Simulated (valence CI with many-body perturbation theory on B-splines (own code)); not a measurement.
**Md⁶¹⁺ in three bases**

Computed by relativistic CI+MBPT: four valence electrons over a frozen Dirac-Fock core [Kr], radial functions for each j: 7 s, 7 p, 8 d, 6 f, 4 g, 1 h, with the one-electron correlation potential Σ1, the two-electron term Σ2, the three-electron term Σ3, Breit, model QED; selected CI, second order for the rest, scaled by the run's own slope (own B-spline code, finite nucleus).

No measured spectrum was set against this ion. As an estimate, large intervals hold to a few tenths of a per cent, small ones and those within an open d or f shell to about a per cent. The list stops below the first excitations out of the core. Only levels of the ground parity were solved; by the run's estimate the other parity begins above the list, which can be wrong where configurations are misplaced.

The reference run has the lowest level (4d3/2^4) J=0 and an ionisation energy of 4110.96 eV. Its largest variational space holds 17201 state functions.

Levels are named by their leading jj configuration (3d3/2^4 stands for four electrons in 3d with j = 3/2), which in mixed levels can hold well under half, so a name can repeat and another be missing. Letters in brackets count levels of one name in rising energy.

Changed runs:
A. basis 6 s, 6 p, 5 d, 5 f, 1 g
B. basis 5 s, 5 p, 4 d, 4 f

Excitation energies of the reference run in cm⁻¹, and shifts in cm⁻¹:

| Level | Reference | A | B |
| --- | --- | --- | --- |
| (4d3/2^3 4d5/2) J=1 | 713029 | -264 | -548 |
| (4d3/2^3 4d5/2) J=4 | 774877 | -27 | +239 |
| (4d3/2^3 4d5/2) J=2 | 793162 | -81 | +459 |
| (4d3/2^3 4d5/2) J=3 | 806949 | -58 | +522 |
| (4d3/2^2 4d5/2^2) J=2 [a] | 1465910 | -350 | -506 |
| (4d3/2^2 4d5/2^2) J=0 | 1469610 | -319 | -736 |
| (4d3/2^2 4d5/2^2) J=4 [a] | 1487140 | -260 | -321 |
| (4d3/2^2 4d5/2^2) J=3 [a] | 1494350 | -309 | -280 |
| (4d3/2^2 4d5/2^2) J=5 | 1513750 | -159 | +95 |
| (4d3/2^2 4d5/2^2) J=6 | 1531290 | -55 | +388 |
| (4d3/2^2 4d5/2^2) J=1 | 1539680 | -167 | +370 |
| (4d3/2^2 4d5/2^2) J=3 [b] | 1549990 | -100 | +562 |
| Ionisation energy (eV) | 4110.96 | -0.07 | -0.15 |

Time and hardware: 3 timed runs behind this took 26 to 40 s of wall time each, on one thread of Arm Neoverse V2. The hosts were shared with other jobs.
